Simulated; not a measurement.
`F[Si](F)(Cl)[GeH3]` + `CCO` → `CC[O][GeH3]` + `F[SiH](F)Cl`  (cleavage of the Ge–Si bond)

Isolated molecules relaxed with PBE0-D4/def2-TZVP; ΔE leaves out vibrations. CCSD(T)/CBS adds triple-zeta CCSD(T) − MP2 to the extrapolated MP2 energy (def2 sets, frozen cores). Functionals use def2-TZVPP. For Ge outer-core shells are correlated without core-valence functions, which leaves a few kJ/mol of doubt a bond. Scalar relativity is left out up to krypton. One conformer a species, not always the lowest.

| species | PBE-D4 energy (Eh) |
| --- | --- |
| `F[Si](F)(Cl)[GeH3]` | -3027.65257 |
| `CCO` | -154.91192 |
| `CC[O][GeH3]` | -2232.80530 |
| `F[SiH](F)Cl` | -949.75777 |

**Question.** Work out ΔE.

**Answer.** ΔE = (-2232.80530) + (-949.75777) − (-3027.65257) − (-154.91192) = 0.00142 Eh = +3.7 kJ/mol. CCSD(T)/CBS gives -14.8 kJ/mol.

Largest T1 diagnostic among the species: 0.012.

At CCSD(T), def2-SVP lies −11.5 kJ/mol from the extrapolated value and def2-TZVPP −5.2 kJ/mol. In def2-TZVPP, CCSD(T) changes the Hartree–Fock value by +15.8 kJ/mol (the triples alone add +0.9 kJ/mol) and MP2 changes it by +10.4 kJ/mol. From BLYP to BHLYP (50 % exact exchange), in def2-TZVPP and without D4, ΔE moves by −9.6 kJ/mol.

Wall times of runs on species here (5 to 12 atoms): PBE-D4/def2-TZVPP single point (4 runs), 2.1 to 2.9 s each; CCSD(T)/def2-TZVPP single point (4 runs), 21 s to 4.1 min each. They ran on 2 to 4 threads of Arm Neoverse V1 (where recorded). Some hosts were shared with other jobs. The program was a development build.
